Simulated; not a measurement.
Isolated molecules relaxed with PBE0-D4/def2-TZVP; ΔE leaves out vibrations. CCSD(T)/CBS is the MP2 limit (def2-TZVPP, def2-QZVPP) plus CCSD(T) − MP2 in def2-TZVPP, frozen cores. This one scheme is used for every species. DFT in def2-TZVPP. def2 core potentials past Kr. For Ga, Te outer-core shells are correlated without core-valence functions, which leaves a few kJ/mol of doubt a bond. Scalar relativity is left out up to krypton. One conformer a species, not always the lowest.

Reaction (formal exchange of groups at a B–N bond): `CB(N)[TeH]` + `[GaH3]` → `C[B]([GaH2])[TeH]` + NH₃

| level | ΔE (kJ/mol) |
| --- | --- |
| r2SCAN-D4 | 119.0 |
| SCS-MP2/def2-QZVPP | 121.6 |

(1) What does CCSD(T)/CBS give? (An estimate is asked.)

Largest T1 diagnostic among the species: 0.014.

Answers

(1) The program gave: +111.7 kJ/mol. The listed levels differ from it by 7.3, 9.9 kJ/mol.

The D4 term adds −3.4 kJ/mol with B3LYP and −2.0 kJ/mol with PBE0; it sums over pairs of atoms, weighted by their polarisabilities, and B3LYP, whose exchange is more repulsive, gets the larger term. In def2-TZVPP, CCSD(T) changes the Hartree–Fock value by −26.5 kJ/mol (the triples alone add −3.9 kJ/mol) and MP2 changes it by −23.0 kJ/mol. From PBE to PBE0 (25 % exact exchange), in def2-TZVPP and without D4, ΔE moves by +7.0 kJ/mol.

B3LYP here is the variant with VWN-RPA as its local correlation; programs differ in this.

CCSD(T)/CBS has its own doubt, a few kJ/mol and more with outer-core shells, so smaller differences from it don't rank the levels.

Wall times of runs on species here (4 to 10 atoms): PBE0-D4/def2-TZVPP single point (4 runs), 0.46 to 4.2 s each; CCSD(T)/def2-TZVPP single point (4 runs), 1.6 s to 4.9 min each. They ran on 2 to 4 threads of various AMD EPYC, Arm Neoverse and Intel Xeon processors (where recorded). Some hosts were shared with other jobs. The program was a development build.
